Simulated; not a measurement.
Cost and result up the ladder for MnN hexadecafluorophthalocyanine (MnC32N9F16) (58 atoms). Total charge 0; singlet. Geometry: PBE-D4/def2-SVP.

```xyz
58

F     4.3874   -5.4167    3.5937
C     3.6907   -4.7804    2.6528
C     3.5507   -5.3846    1.3815
F     4.1201   -6.5701    1.1670
C     2.8261   -4.7524    0.3540
F     2.7157   -5.3557   -0.8256
C     2.2549   -3.5035    0.6287
C     2.3950   -2.8983    1.9023
C     3.1095   -3.5288    2.9287
F     3.2623   -2.9967    4.1375
C     1.6831   -1.6293    1.8336
N     1.6021   -0.8040    2.8640
C     0.9194    0.3276    2.8101
N     0.2272    0.8513    1.7353
C    -0.3429    2.0454    2.1326
N    -1.0936    2.8658    1.4165
C    -1.4262    2.6055    0.1631
N    -1.0608    1.5158   -0.6035
C    -1.6450    1.6514   -1.8481
N    -1.5603    0.8282   -2.8799
C    -0.8816   -0.3057   -2.8245
N    -0.1543   -0.8089   -1.7631
C     0.3792   -2.0243   -2.1465
N     1.1328   -2.8430   -1.4315
C     1.4627   -2.5842   -0.1770
N     1.1337   -1.4734    0.5756
C    -0.0232   -2.3254   -3.5137
C     0.2363   -3.4109   -4.3599
F     0.9777   -4.4525   -3.9952
C    -0.3154   -3.3825   -5.6542
F    -0.0902   -4.3875   -6.4997
C    -1.1127   -2.2957   -6.0830
F    -1.6123   -2.3128   -7.3182
C    -1.3783   -1.2097   -5.2283
F    -2.1347   -0.2091   -5.6692
C    -0.8220   -1.2366   -3.9433
C    -2.4276    2.8793   -1.8896
C    -3.2057    3.4728   -2.8915
F    -3.3636    2.9375   -4.0982
C    -3.8400    4.6935   -2.5953
F    -4.5844    5.3019   -3.5179
C    -3.7016    5.2970   -1.3235
F    -4.3199    6.4540   -1.0903
C    -2.9254    4.6949   -0.3159
F    -2.8232    5.2935    0.8669
C    -2.2889    3.4838   -0.6155
C    -0.0114    2.3053    3.5271
C    -0.3365    3.3525    4.3985
F    -1.0862    4.3893    4.0369
C     0.1631    3.2938    5.7128
F    -0.1113    4.2700    6.5772
C     0.9617    2.2077    6.1410
F     1.4131    2.1966    7.3946
C     1.2806    1.1529    5.2658
F     2.0317    0.1491    5.7086
C     0.7885    1.2172    3.9561
Mn    0.3741    0.2178   -0.1440
N     1.5998    0.9314   -0.6166
```

The program on 4 threads of AMD EPYC 7R13 on a shared host and a share (37 GiB) of an NVIDIA H100 80GB HBM3. Times are rough, and most runs start from the orbitals of an earlier one. PBE0-D4/def2-SVP serves as the yardstick here, not as an exact answer. Differences are given only for rows in sets of like size (and for xTB, whose basis is part of the method), since another set adds its own error. Binding counts from free atoms at the same level (F doublet, C triplet, N quartet, Mn sextet; other spins of the atoms weren't run), without zero-point energy or a counterpoise term.

The 6-31G sets use Cartesian d functions. B3LYP takes the VWN-RPA correlation. Single mean-field runs in 6-31G, def2-SVP, def2-mTZVP are fitted with def2-universal-jkfit.

```
                             level  functions  wall time
                    B3LYP-D4/6-31G        542       12 s
                 B3LYP-D4/def2-SVP        829       14 s
                  PBE0-D4/def2-SVP        829       14 s
LDA (SPW92)/def2-SVP (with forces)        829       15 s
              r2SCAN-D4/def2-mTZVP       1116       16 s
                          HF/6-31G        542       17 s
     PBE-D4/def2-SVP (with forces)        829       18 s
                r2SCAN-D4/def2-SVP        829       18 s
```

(1) Estimate what each level gives for the binding energy per atom (eV).

## Answers

(1) 
```json
{"level": "B3LYP-D4/6-31G", "binding energy per atom (eV)": "5.29", "difference from PBE0-D4/def2-SVP (eV)": "–"}
{"level": "B3LYP-D4/def2-SVP", "binding energy per atom (eV)": "5.73", "difference from PBE0-D4/def2-SVP (eV)": "-0.12"}
{"level": "PBE0-D4/def2-SVP", "binding energy per atom (eV)": "5.85", "difference from PBE0-D4/def2-SVP (eV)": "0.00"}
{"level": "LDA (SPW92)/def2-SVP (with forces)", "binding energy per atom (eV)": "7.07", "difference from PBE0-D4/def2-SVP (eV)": "1.23"}
{"level": "r2SCAN-D4/def2-mTZVP", "binding energy per atom (eV)": "5.61", "difference from PBE0-D4/def2-SVP (eV)": "–"}
{"level": "HF/6-31G", "binding energy per atom (eV)": "2.95", "difference from PBE0-D4/def2-SVP (eV)": "–"}
{"level": "PBE-D4/def2-SVP (with forces)", "binding energy per atom (eV)": "6.18", "difference from PBE0-D4/def2-SVP (eV)": "0.34"}
{"level": "r2SCAN-D4/def2-SVP", "binding energy per atom (eV)": "5.79", "difference from PBE0-D4/def2-SVP (eV)": "-0.06"}
```
